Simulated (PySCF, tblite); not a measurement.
Isomers of C6H11ClSi, one GFN2-xTB conformer each. Single-point energies are computed at PBE0/pcSseg-1 (PySCF, gas phase, no added dispersion term), electronic only.

Question: Rank them by PBE0/pcSseg-1 energy, lowest first (kcal/mol).
A. `[CH3:1][CH2:2][CH2:3][C:4]1=[CH:5][SiH2:6][C@H:7]1[Cl:8]` with C1–C2–C3–C4 -64°, C2–C3–C4–C5 118°
B. `[CH2:1]=[C:2]1[CH2:3][CH2:4][CH2:5][CH2:6][Si@@H:7]1[Cl:8]` with C1–C2–C3–C4 -125°, C2–C3–C4–C5 -68°, C3–C4–C5–C6 71°, C4–C5–C6–Si7 -57°
C. `[CH2:1]=[C:2]1[CH2:3][C@@H:4]([CH3:5])[CH2:6][Si@@H:7]1[Cl:8]` with C1–C2–C3–C4 -146°, C2–C3–C4–C5 -170°, C3–C4–C6–Si7 39°, C4–C6–Si7–Cl8 98°
D. `[CH3:1][C:2]1=[CH:3][SiH2:4][C@@H:5]1[CH2:6][CH2:7][Cl:8]` with Si4–C5–C6–C7 81°, C5–C6–C7–Cl8 -58°
E. `[CH2:1]=[C:2]=[C:3]([CH3:4])[Si@@H:5]([Cl:6])[CH2:7][CH3:8]` with C2–C3–Si5–Cl6 -119°, C3–Si5–C7–C8 66°
F. `[CH2:1]=[C:2]([CH3:3])[Si@H:4]([Cl:5])/[CH:6]=[CH:7]\[CH3:8]` with C1–C2–Si4–Cl5 118°, C2–Si4–C6–C7 -68°

Answer: B (0.0), C (3.0), F (19.9), E (26.0), A (53.3), D (53.5).

As drawn, the highest has a four-membered ring, which the lowest lacks. Neighbours under 2.5 kcal/mol apart (CCCC1=C[SiH2][C@H]1Cl and CC1=C[SiH2][C@@H]1CCCl) can change places with a better method, another conformer or zero-point energy. GFN2-xTB itself gives, in the same order: 0.0, 1.5, 27.6, 31.5, 44.0, 45.4. Both levels put the same isomer lowest; measured from each level's own lowest isomer, the values differ by up to 9.3 kcal/mol (CCCC1=C[SiH2][C@H]1Cl: 44.0 against 53.3).

Question: Which frontier levels, dipoles and rotational constants go with these structures?

Answer: 
```csv
SMILES,"HOMO (eV, PBE0/pcSseg-1)",LUMO (eV),dipole (D),"A, B, C (MHz)"
C=C1CCCC[Si@@H]1Cl,-7.51,-0.28,2.19,"2143, 1127, 806.2"
C=C1C[C@@H](C)C[Si@@H]1Cl,-7.61,-0.58,1.88,"2080, 1031, 780.6"
C=C(C)[Si@H](Cl)/C=C\C,-7.69,-0.44,2.61,"1627, 1073, 728.8"
C=C=C(C)[Si@@H](Cl)CC,-7.50,-0.23,1.86,"1488, 1120, 742.6"
CCCC1=C[SiH2][C@H]1Cl,-7.54,-0.42,2.16,"1833, 1025, 757.0"
CC1=C[SiH2][C@@H]1CCCl,-7.21,0.21,2.52,"2504, 931.3, 708.5"
```

Question: What happens when harmonic zero-point energies from GFN2-xTB frequencies are added?

Answer: 
```
                   SMILES  ZPE (kcal/mol)  electronic (kcal/mol)  with ZPE (kcal/mol)
       C=C1CCCC[Si@@H]1Cl            96.5                    0.0                  0.0
C=C1C[C@@H](C)C[Si@@H]1Cl            95.8                    3.0                  2.4
   C=C(C)[Si@H](Cl)/C=C\C            93.2                   19.9                 16.7
    C=C=C(C)[Si@@H](Cl)CC            93.0                   26.0                 22.5
    CCCC1=C[SiH2][C@H]1Cl            93.3                   53.3                 50.1
   CC1=C[SiH2][C@@H]1CCCl            93.1                   53.5                 50.1
```

The zero-point energies span 3.5 kcal/mol. The lowest isomer stays, but the order above it changes.

Wall times with 19 atoms in the input: PBE0/pcSseg-1 NMR shielding in PySCF (6 runs), 50 to 98 s each. They ran on one thread of various AMD EPYC, Arm Neoverse and Intel Xeon processors. Each time covers all that its run computed. The hosts were shared with other jobs, which can slow a run.
